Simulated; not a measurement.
All-electron atom: Ta+ in [Xe] 4f14 5d3 6s1.

All-electron calculation, Dirac Kohn-Sham, exchange-only LDA, spin-unpolarised, spherical densities, point nucleus; open shells fill j = l - 1/2 first. Program: a radial shooting solver on a logarithmic mesh with Libxc functionals.

Energy parts (eV):
| part | energy |
|---|---|
| total | -424739.73 |
| kinetic | 476959.92 |
| electron-nucleus | -1059549.26 |
| Hartree | 166020.59 |
| exchange | -8170.98 |

Orbitals (lengths in bohr, moments of r in powers of bohr; <r^-3> diverges for s and p1/2; r(90%) holds 90 % of the orbital's charge):
orbital,occ.,eigenvalue (eV),r(90%),<r>,<r^2>,<r^-3>
1s1/2,2,-67226.27,0.0340,0.01867,0.0004792,-
2s1/2,2,-11547.66,0.122,0.07838,0.007324,-
2p1/2,2,-11039.02,0.108,0.06489,0.005236,-
2p3/2,4,-9770.167,0.118,0.07273,0.006440,15560
3s1/2,2,-2648.652,0.301,0.2045,0.04794,-
3p1/2,2,-2422.279,0.292,0.1944,0.04403,-
3p3/2,4,-2149.212,0.313,0.2090,0.05067,3497
3d3/2,4,-1765.936,0.285,0.1830,0.03935,603.8
3d5/2,6,-1706.416,0.291,0.1875,0.04118,516.0
4s1/2,2,-543.4979,0.660,0.4589,0.2381,-
4p1/2,2,-450.2399,0.677,0.4646,0.2460,-
4p3/2,4,-387.1300,0.725,0.4980,0.2824,807.8
4d3/2,4,-233.6813,0.776,0.5167,0.3100,121.6
4d5/2,6,-222.0898,0.793,0.5283,0.3239,101.7
4f5/2,6,-31.2544,1.06,0.6349,0.5136,17.77
4f7/2,8,-29.2724,1.08,0.6460,0.5332,16.91
5s1/2,2,-78.4806,1.59,1.102,1.367,-
5p1/2,2,-51.4318,1.79,1.222,1.697,-
5p3/2,4,-42.6416,1.96,1.331,2.015,110.0
5d3/2,3,-9.7089,3.36,2.103,5.328,6.755
5d5/2,0,-9.0925,3.50,2.187,5.768,5.393
6s1/2,1,-10.7932,4.54,3.106,10.90,-
6p1/2,0,-6.4154,5.79,3.915,17.42,-
6p3/2,0,-5.7316,6.25,4.238,20.38,8.698
7s1/2,0,-2.8535,11.2,7.783,68.15,-

The highest occupied level is 5d3/2 at -9.709 eV. For comparison, the ionisation energy in NIST's Atomic Spectra Database is 16.2 eV (semi-empirical). In exact Kohn-Sham theory the highest level is minus the ionisation energy, but local and semilocal functionals leave it too shallow, through self-interaction and a potential that decays too fast; potentials with the right tail come closer.

Beside tabulated values, note that spin-unpolarised runs miss the spin-polarisation part of the exchange energy of open shells.

The run behind this took 0.22 s of wall time on one thread (processor not recorded).
